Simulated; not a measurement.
Reactions of CH$_{3}$BrCd (`[CH3][Cd][Br]`).

Calculated with an electronic-structure code (gas phase, PBE0-D4/def2-TZVP geometries, no zero-point term in ΔE). CCSD(T)/CBS is the MP2 limit (def2-TZVPP, def2-QZVPP) plus CCSD(T) − MP2 in def2-TZVPP, frozen cores. This one scheme is used for every species, atoms too. Functionals use def2-TZVPP. Open shells (•) are unrestricted, without spin–orbit coupling. Spin–orbit coupling would lower the free atoms: a little for C; clearly for Br. def2 core potentials past Kr. Bonds to Br, Cd, In are less sure, by a few kJ/mol each and by 10 to 20 or more in all where they break to atoms, as the def2 sets lack core-valence functions. Scalar relativity is left out up to krypton. Each species was taken in one conformer, which may not be the lowest.

| reaction | CCSD(T)/CBS(def2) (kcal/mol) |
| --- | --- |
| `[CH3][Cd][Br]` + `F[SiH]1C=CO1` → `[F][Cd][Br]` + `C[SiH]1C=CO1` | 24.4 |
| `[CH3][Cd][Br]` → Br• + C• + Cd (atom) + 3 H• | 410.8 |
| `[CH3][Cd][Br]` + `OBCO` → `[CH3][Cd][OH]` + `OBCBr` | 22.9 |
| `[CH3][Cd][Br]` + `CC[SiH2]Br` → `[Br][Cd][Br]` + `CC[SiH2]C` | -11.8 |
| `[CH3][Cd][Br]` + `C[CH2][Cd][F]` → `C[CH2][Cd][CH3]` + `[F][Cd][Br]` | 10.0 |
| `[CH3][Cd][Br]` + HBr → `[Br][Cd][Br]` + CH₄ | -37.7 |
| `[CH3][Cd][Br]` + `[SiH3][O][AlH][O][SiH3]` → `[SiH3][O][Cd][Br]` + `[CH3][AlH][O][SiH3]` | ? |
| `[CH3][Cd][Br]` + `N[SiH2]C(O)F` → `[OH][Cd][Br]` + `CC(F)[SiH2]N` | -6.6 |
| `[CH3][Cd][Br]` + `[NH2][In]([NH2])[Cl]` → `[NH2][Cd][Br]` + `[CH3][In]([NH2])[Cl]` | ? |
| `[CH3][Cd][Br]` + H₂S → `[CH3][Cd][SH]` + HBr | ? |

(1) Fill in the missing values. (Estimate.)

Largest T1 diagnostic: 0.015, for Cd (atom).

Answers

(1) The calculation gave: `[CH3][Cd][Br]` + `[SiH3][O][AlH][O][SiH3]` → `[SiH3][O][Cd][Br]` + `[CH3][AlH][O][SiH3]`: +31.6 kcal/mol; `[CH3][Cd][Br]` + `[NH2][In]([NH2])[Cl]` → `[NH2][Cd][Br]` + `[CH3][In]([NH2])[Cl]`: +4.0 kcal/mol; `[CH3][Cd][Br]` + H₂S → `[CH3][Cd][SH]` + HBr: +14.8 kcal/mol.

Wall times of runs on species here (2 to 14 atoms): PBE0-D4/def2-TZVPP single point (25 runs), 0.25 to 6 s each; MP2/def2-QZVPP single point (22 runs), 3.1 to 34 s each; PBE0-D4/def2-TZVP relaxation (25 runs), 0.6 s to 3 min each; PBE0-D4/def2-TZVP vibrational analysis (22 runs), 1.7 s to 3.6 min each. They ran on 2 to 4 threads of various AMD EPYC, Arm Neoverse and Intel Xeon processors (where recorded). Some hosts were shared, and the program was a development build.
